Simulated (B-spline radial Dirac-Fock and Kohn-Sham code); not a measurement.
# Scattering functions of Md⁴⁰⁺

System: Md⁴⁰⁺, 1s2 2s2 2p6 3s2 3p6 3d10 4s2 4p6 4d10 4f14 5s1.

The run's input, task.json:

```json
{"items": [{
  "Z": 101,
  "q": 40,
  "cfg": [[1, 0, 2], [2, 0, 2], [2, 1, 6], [3, 0, 2], [3, 1, 6], [3, 2, 10], [4, 0, 2], [4, 1, 6], [4, 2, 10], [4, 3, 14], [5, 0, 1]],
  "A": 258,
  "rrms": 5.8921,
  "do": ["scatter"],
  "s": [0.0, 0.05, 0.1, 0.15, 0.2, 0.25, 0.3, 0.35, 0.4, 0.45, 0.5, 0.6, 0.7, 0.8, 0.9, 1.0, 1.1, 1.2, 1.4, 1.6, 1.8, 2.0, 2.5, 3.0, 3.5, 4.0, 5.0, 6.0],
  "pz": [0, 0.1, 0.2, 0.3, 0.4, 0.5, 0.6, 0.8, 1.0, 1.2, 1.4, 1.6, 1.8, 2.0, 2.5, 3.0, 4.0, 5.0, 7.0, 10.0, 15.0, 20.0, 30.0, 40.0, 60.0, 100.0],
  "hv_scatter": [1000, 2000, 10000, 17479.3, 30000, 50000, 100000, 200000]
}]}
```

Launch: `python xray_run.py task.json out`

Model: Dirac-Fock orbitals of the configuration average with a finite nucleus. Program: an atomic code on a B-spline grid. f₀ is the Fourier transform of the spherical electron density, S the Waller-Hartree incoherent function, and s = sin θ/λ. The electron scattering factor follows from the Mott-Bethe formula f_e = 0.023934 Å⁻¹·(Z − f₀)/s².

```csv
s (Å⁻¹),f₀,S,f_e (Å)
0,61.000,0.000,–
0.05,60.931,0.054,383.608
0.1,60.723,0.214,96.398
0.15,60.381,0.478,43.208
0.2,59.905,0.840,24.589
0.25,59.303,1.292,15.968
0.3,58.579,1.827,11.281
0.35,57.741,2.434,8.452
0.4,56.798,3.104,6.612
0.45,55.757,3.827,5.347
0.5,54.629,4.593,4.439
0.6,52.151,6.223,3.248
0.7,49.447,7.931,2.518
0.8,46.601,9.674,2.034
0.9,43.692,11.418,1.693
1,40.790,13.141,1.441
1.1,37.957,14.827,1.247
1.2,35.242,16.462,1.093
1.4,30.303,19.553,0.863
1.6,26.143,22.383,0.700
1.8,22.789,24.973,0.578
2,20.170,27.369,0.484
2.5,16.000,32.750,0.326
3,13.661,37.342,0.232
3.5,11.903,41.049,0.174
4,10.300,43.928,0.136
5,7.620,48.008,0.089
6,5.957,50.839,0.063
```

f₀ starts at the number of electrons, 61, and has fallen to half at s ≈ 1.39 Å⁻¹. The sum of ⟨r²⟩ over the electrons is 3.765 bohr². For an ion f_e diverges as s goes to zero, because of the net charge.

Values without a named source are computed, but for edge energies of neutral atoms, which are taken from tables.
